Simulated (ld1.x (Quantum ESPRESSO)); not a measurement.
## Cm, PAW: configuration errors across variants

ld1.x (Quantum ESPRESSO) 7.5 input, shortened:

```
&input
   title='Cm', zed=96., rel=1, dft='BLYP', iswitch=3,
   config='[Rn] 5f7 6d1 7s1 7p1'
 /
 &inputp
   pseudotype=3, lpaw=.true., tm=.true., lloc=-1, rcloc=2.40,
   nlcc=.true., rcore=1.25,
   which_augfun='BESSEL', rmatch_augfun=1.00
 /
8
6S  1  0   2.00   0.00  2.15  2.40  0.0
7S  2  0   1.00   0.00  2.15  2.40  0.0
6P  2  1   6.00   0.00  2.90  3.25  0.0
7P  3  1   1.00   0.00  2.90  3.25  0.0
6D  3  2   1.00   0.00  3.25  3.65  0.0
6D  3  2   0.00   0.50  3.25  3.65  0.0
5F  4  3   7.00   0.00  1.05  1.20  0.0
5F  4  3   0.00  -0.05  1.05  1.20  0.0
 &test
   configts(1)='5f7 6s2 6p6 6d1 7s1 7p1'
 /
```

All-electron excitation energies from the reference (eV): (1) 5f7 6s2 6p6 6d1 7s2 7p0 -3.571; (2) 5f7 6s2 6p6 6d1 7s1 7p0 3.513; (3) 5f7 6s2 6p6 6d1 7s0 7p0 16.433.

The overlap operator is not positive definite (basis up to 400 Ry) in “base”, “all radii but the core radius scaled by about 1.04 (s 2.50, p 3.38, d 3.80, f 1.24 bohr, rcut 2.24/3.02/3.38/1.10); local potential all-electron potential smoothed inside 2.50 bohr (lloc = -1); augmentation BESSEL, radius 1.04 bohr”, “core correction a·sin(br)/r model core, default radius (ld1.x builds one for every PAW set, though the input has nlcc=.false.)”. Such files are unfit for use, however small their errors in these radial tests.

3 further variants failed, have other tests or another functional or relativity, and are left out.

Errors AE − PS in meV (a dash: test not solved or not reliable):

```csv
change,(1),(2),(3),bound ghosts
base,+0.1,-24,+69,not determined (overlap not positive)
"all radii but the core radius scaled by about 1.04 (s 2.50, p 3.38, d 3.80, f 1.24 bohr, rcut 2.24/3.02/3.38/1.10); local potential all-electron potential smoothed inside 2.50 bohr (lloc = -1); augmentation BESSEL, radius 1.04 bohr",–,–,–,not determined (overlap not positive)
"core correction a·sin(br)/r model core, default radius (ld1.x builds one for every PAW set, though the input has nlcc=.false.)",–,–,–,not determined (overlap not positive)
```

(1) Give the same row for: augmentation BESSEL, radius 1.05 bohr.

Answers

(1) -2.7, -29, +43; bound ghosts: not determined (overlap not positive). Its overlap operator is not positive definite in a basis up to 400 Ry (lowest eigenvalue p -0.47, d -1.09), so the file is unfit for use: the generalised eigenproblem breaks down once the basis is large enough, and its test numbers describe a broken file.

Cost: 4 timed runs behind this took 4 to 12 s of wall time each, on one thread (processor not recorded).
